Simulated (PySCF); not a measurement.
cyclobutylmethylsilane (C₅H₁₂Si), SMILES [SiH3]CC1CCC1.

Geometry: r2SCAN-D4/def2-SVP. One conformer was computed; it need not be the lowest.

Two levels are set side by side: PBE/def2-TZVP (PySCF) and M06-2X/def2-TZVP (PySCF). Same geometry, gas phase. Differences are taken from unrounded values.

| quantity | PBE |
|---|---|
| orbital gap (eV) | 6.76 |
| highest occupied level (eV) | -6.79 |
| lowest empty level (eV) | -0.03 |
| dipole moment (D) | 0.90 |

Problem. These are the PBE values. What does M06-2X give? (Estimate from the structure and the level; the computed values follow.)

Solution. 
```json
[
 {"quantity": "orbital gap (eV)", "M06-2X": "10.56", "PBE minus M06-2X": "-3.80"},
 {"quantity": "highest occupied level (eV)", "M06-2X": "-9.13", "PBE minus M06-2X": "2.34"},
 {"quantity": "lowest empty level (eV)", "M06-2X": "1.43", "PBE minus M06-2X": "-1.46"},
 {"quantity": "dipole moment (D)", "M06-2X": "0.76", "PBE minus M06-2X": "0.13"}
]
```

PBE's occupied levels lie high since its potential decays too fast outside the molecule; exact exchange lowers them and widens the gap. Differences between two approximate levels are no errors against the true value.

Rough cost on one machine, each run with all the roots and properties that it gave: M06-2X against PBE about 2 times.
